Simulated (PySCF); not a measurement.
# CH7BClFSi2

The system: CH7BClFSi2, a small molecule; neutral, singlet. The structure, one conformer, was relaxed in the gas phase by PBE0-D3(BJ)/def2-SVP. No frequency run checks that it is a minimum.

SMILES: C[Si](F)(Cl)B[SiH3]

```xyz
13

Si   -0.123    0.523   -0.742
C     0.727    0.693   -2.379
Cl   -2.053   -0.270   -0.998
B     0.185   -0.893    0.593
Si   -0.366   -0.629    2.508
F    -0.296    2.017   -0.122
H     1.756    1.058   -2.237
H     0.768   -0.279   -2.892
H     0.190    1.410   -3.017
H     0.573   -1.973    0.213
H    -1.052   -1.824    3.090
H    -1.219    0.577    2.727
H     0.920   -0.425    3.260
```
Atoms count from 1 in this order.

Shieldings: GIAO PBE0/pcSseg-1. Shifts are against computed references at the same level: C TMS (σ 184.4 ppm), H TMS (σ 31.27 ppm), Si TMS (σ 352.0 ppm). Core levels by delta-SCF with SCAN, pcX-2 on the ionised atom and pcseg-1 elsewhere, spin-free X2C (2p3/2 is the spin-free 2p value less a third of a first-order spin-orbit splitting); from the vacuum level, for chosen atoms.

(1) Give the shieldings and core levels atom by atom.

(2) By CAM-B3LYP/def2-SVPD (TDDFT singlets, Tamm-Dancoff triplets, ionisation by delta-SCF), where does absorption start, and what does vertical ionisation take?

Results:

(1) 
```
      atoms               bonded to  σ (ppm)  δ (ppm)  core level (eV)
        Si1  1 B + 1 C + 1 Cl + 1 F    313.2     38.8     2p3/2 108.12
         C2              1 Si + 3 H    181.9      2.5        1s 290.84
        Cl3                    1 Si    936.0        -     2p3/2 205.87
         B4              2 Si + 1 H     -3.8        -                -
        Si5               1 B + 3 H    449.6    -97.6                -
         F6                    1 Si    331.7        -        1s 692.31
   H7 H8 H9                     1 C    30.47     0.80                -
        H10                     1 B    21.05    10.22                -
H11 H12 H13                    1 Si    27.37     3.90                -
```

Values are those of this one static structure, with the three H of a rotating XH3 group averaged; atoms that internal rotation interchanges would show their mean in an NMR spectrum.

Core levels of B4 are left out, their hole states being strongly spin-contaminated.

(2) The lowest singlet lies at 3.83 eV (f 0.003), the strongest of the first 6 at 6.32 eV (f 0.080), the lowest triplet at 3.08 eV; vertical ionisation takes 10.05 eV.

Timing: 3 timed runs behind this (inputs of 13 atoms) took 24 s to 2.2 min of wall time each, on one thread of Arm Neoverse V2. Of these: PBE0/pcSseg-1 NMR shielding, 24 s; TDDFT CAM-B3LYP/def2-SVPD, 2.2 min. Each time covers all that its run computed. The hosts were shared with other jobs, which can slow a run.
